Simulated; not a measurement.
Reaction (formal exchange of groups at a Zn–S bond): `[BH2][Zn][S][SiH3]` + `C=CCN` → `[BH2][Zn][NH2]` + `C=CCS[SiH3]`

Computed with an electronic-structure code on PBE0-D4/def2-TZVP structures; ΔE is electronic, products minus reactants. CCSD(T)/CBS adds triple-zeta CCSD(T) − MP2 to the extrapolated MP2 energy (def2 sets, frozen cores). Functionals use def2-TZVPP. Scalar relativity is left out up to krypton. One conformer a species, not always the lowest.

`[BH2][Zn][S][SiH3]`:

Cartesian coordinates in Å:
```
B 0.103 2.580 0.954
Zn -0.313 1.082 -0.391
S -0.769 -0.484 -1.847
Si -0.014 -2.030 -0.601
H -0.176 3.722 0.733
H 0.638 2.356 2.001
H 1.114 -2.740 -1.259
H -1.076 -3.016 -0.278
H 0.493 -1.469 0.688
```

`C=CCN`:

```xyz
11

C    -0.478    0.788    1.617
C    -0.126    0.715    0.343
C    -0.233   -0.507   -0.507
N     1.059   -0.845   -1.096
H    -0.396    1.712    2.178
H    -0.862   -0.078    2.147
H     0.260    1.605   -0.154
H    -1.021   -0.336   -1.261
H    -0.563   -1.347    0.111
H     0.962   -1.636   -1.721
H     1.399   -0.072   -1.657
```

`[BH2][Zn][NH2]`:

Cartesian coordinates in Å:
```
B -0.245 1.102 1.554
Zn 0.017 -0.070 -0.089
N 0.255 -1.130 -1.541
H 0.641 1.756 2.026
H -1.300 1.189 2.119
H 1.107 -1.193 -2.073
H -0.475 -1.653 -1.996
```

`C=CCS[SiH3]`:

Cartesian coordinates in Å:
```
C -0.941 -0.674 -1.501
C -1.277 -0.191 -0.312
C -0.811 1.118 0.213
S 0.206 0.943 1.728
Si 1.765 -0.313 0.997
H -0.303 -0.116 -2.179
H -1.291 -1.642 -1.838
H -1.906 -0.776 0.354
H -0.241 1.667 -0.538
H -1.652 1.741 0.529
H 1.353 -1.727 0.813
H 2.824 -0.240 2.034
H 2.275 0.210 -0.299
```

```
         level  ΔE (kJ/mol)
    r2SCAN0-D4         63.1
           PBE         53.9
 HF/def2-TZVPP         86.0
CCSD/CBS(def2)         61.6
```

(1) What does CCSD(T)/CBS give? (Best estimate.)

Largest T1 diagnostic among the species: 0.016.

Results:

(1) Computed: +57.6 kJ/mol. The listed levels differ from it by 5.5, -3.7, 28.4, 4.0 kJ/mol.

At CCSD(T), def2-SVP lies +20.9 kJ/mol from the extrapolated value and def2-TZVPP −1.1 kJ/mol. From r2SCAN to r2SCAN0 (25 % exact exchange), in def2-TZVPP and without D4, ΔE moves by +8.7 kJ/mol.

CCSD(T)/CBS has its own doubt, a few kJ/mol, so smaller differences from it don't rank the levels.

Wall times of runs on species here (7 to 13 atoms): PBE0-D4/def2-TZVPP single point (4 runs), 1.9 to 3.4 s each; CCSD(T)/def2-SVP single point (2 runs), 2.7 to 5 s each; r2SCAN0-D4/def2-TZVPP single point (4 runs), 3.2 to 5.5 s each; PBE0-D4/def2-TZVP relaxation (4 runs), 14 to 58 s each; PBE0-D4/def2-TZVP vibrational analysis (4 runs), 79 s to 3.4 min each; CCSD(T)/def2-TZVPP single point (2 runs), 61 s to 3.3 min each. They ran on 2 to 4 threads of various AMD EPYC and Arm Neoverse processors (where recorded). Some hosts were shared, and the program was a development build.
